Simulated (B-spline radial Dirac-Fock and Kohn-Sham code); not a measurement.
**Widths and yields of inner-shell holes in Fm³⁺**

System: the Fm³⁺ ion, [Rn] 5f11, inside a Watson sphere of charge -3 and radius 2.4 Å (a model of the Madelung potential; inside it an electron's potential energy is raised by 18.0 eV).

Calculated with a B-spline atomic structure program, using one-electron (LDA, Dirac) transition rates at Dirac-Fock energies.

Partial widths are in eV. Coster-Kronig decay leaves a hole in the same principal shell; its rates are the weakest part of the model, often 1.5 to 2.5 times too large and more for N holes. Holes without an open Auger channel, or with an unreliable SCF state, are not listed.

| hole | radiative | Auger | Coster-Kronig | total | fluorescence yield | lifetime (fs) |
| --- | --- | --- | --- | --- | --- | --- |
| K (1s) | 127 | 2.42 | 0 | 129 | 0.981 | 0.00510 |
| L1 (2s) | 3.79 | 2.36 | 11.3 | 17.5 | 0.217 | 0.0376 |
| L2 (2p1/2) | 6.43 | 3.16 | 2.67 | 12.3 | 0.524 | 0.0537 |
| L3 (2p3/2) | 5.28 | 5.05 | 0 | 10.3 | 0.511 | 0.0638 |
| M1 (3s) | 0.196 | 1.86 | 18.4 | 20.5 | 0.00957 | 0.0321 |
| M2 (3p1/2) | 0.205 | 1.95 | 13.8 | 16.0 | 0.0128 | 0.0413 |
| M3 (3p3/2) | 0.231 | 2.93 | 8.94 | 12.1 | 0.0191 | 0.0544 |
| M4 (3d3/2) | 0.319 | 4.06 | 0.456 | 4.83 | 0.0661 | 0.136 |
| M5 (3d5/2) | 0.291 | 4.38 | 0 | 4.67 | 0.0624 | 0.141 |
| N1 (4s) | 0.0135 | 0.605 | 15.6 | 16.3 | 0.000831 | 0.0405 |
| N2 (4p1/2) | 0.0160 | 0.650 | 11.5 | 12.2 | 0.00132 | 0.0541 |
| N3 (4p3/2) | 0.0107 | 0.754 | 8.64 | 9.40 | 0.00114 | 0.0700 |
| N4 (4d3/2) | 0.00755 | 0.895 | 5.32 | 6.22 | 0.00121 | 0.106 |
| N5 (4d5/2) | 0.00585 | 1.02 | 5.86 | 6.89 | 0.000848 | 0.0955 |
